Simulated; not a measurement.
Species: Bk IV. Configuration: [Rn] 5f(up 5, down 3) (spins set by hand, not the high-spin state).

Calculated with a radial shooting solver on a logarithmic mesh with Libxc functionals: scalar-relativistic Kohn-Sham, PBE, spin-polarised, spherical densities, point nucleus.

Energy parts (hartree):
total: -32075.8789
kinetic: 38746.1525
electron-nucleus: -82044.6444
Hartree: 11741.9245
exchange-correlation: -519.3115

Orbitals (lengths in bohr, moments of r in powers of bohr):
orbital  occ.  eigenvalue (hartree)   <1/r>
1s up       1             -4865.663   136.2
1s down     1             -4865.663   136.2
2s up       1             -929.4925   32.08
2s down     1             -929.4923   32.08
2p up       3             -755.8733   25.86
2p down     3             -755.8730   25.86
3s up       1             -239.4091   11.75
3s down     1             -239.3998   11.75
3p up       3             -191.8657   10.02
3p down     3             -191.8557   10.02
3d up       5             -154.2476   9.236
3d down     5             -154.2398   9.236
4s up       1             -63.64232   5.141
4s down     1             -63.63635   5.141
4p up       3             -48.16365   4.448
4p down     3             -48.15876   4.448
4d up       5             -33.84829   4.016
4d down     5             -33.84282   4.016
4f up       7             -19.09958   3.677
4f down     7             -19.09069   3.677
5s up       1             -15.27379   2.358
5s down     1             -15.24486   2.360
5p up       3             -10.37414   2.013
5p down     3             -10.33660   2.016
5d up       5              -5.55826   1.687
5d down     5              -5.51370   1.689
5f up       5              -1.18910   1.145
5f down     3              -1.14538   1.139
6s up       1              -3.04875   1.012
6s down     1              -3.00832   1.008
6p up       3              -1.87156  0.7973
6p down     3              -1.84236  0.7920

The highest occupied level is 5f down at -31.167 eV. The density falls to 0.001 e/bohr^3 at r = 3.41 bohr. Summed over all electrons, <r^2> = 49.74 bohr^2, which gives a Langevin (diamagnetic) susceptibility term of -39.4 x 10^-6 cm^3/mol. Spin moment in Bohr magnetons: 2.

The run behind this took 0.38 s of wall time on one thread (processor not recorded).
